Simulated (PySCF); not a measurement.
PySCF input:

```python
from pyscf import gto, scf, dft

mol = gto.M(
    atom='''
    C    -1.39021031   -0.64841379    1.00566775
    C    -0.61698583    0.42726344    0.26481970
    F    -1.25630931    0.71903126   -0.93264633
    C     0.82179664   -0.00549832    0.03098808
    O     1.61717138   -0.09439175    0.92946768
    O     1.09687490   -0.30006465   -1.24752609
    H    -1.44270428   -1.55691893    0.40484790
    H    -0.89788714   -0.87332865    1.95108082
    H    -2.40214268   -0.29721984    1.20389170
    H    -0.57715098    1.34961727    0.84881318
    H     2.02669552   -0.57788799   -1.27920265
    ''',
    basis='def2-tzvpd',
    charge=0,
    spin=0,
    verbose=4,
)

mf = dft.RKS(mol, xc='tpssh').density_fit(auxbasis='def2-universal-jkfit')
mf.grids.level = 3
mf.conv_tol = 1e-9
mf.max_cycle = 100
mf.max_memory = 1500
mf.kernel()
if not mf.converged:
    mf = mf.newton()
    mf.kernel(mf.make_rdm1())
mf.analyze()
```

Question: What final total energy does it print?

Answer: -367.79138 Eh (TPSSh/def2-TZVPD).
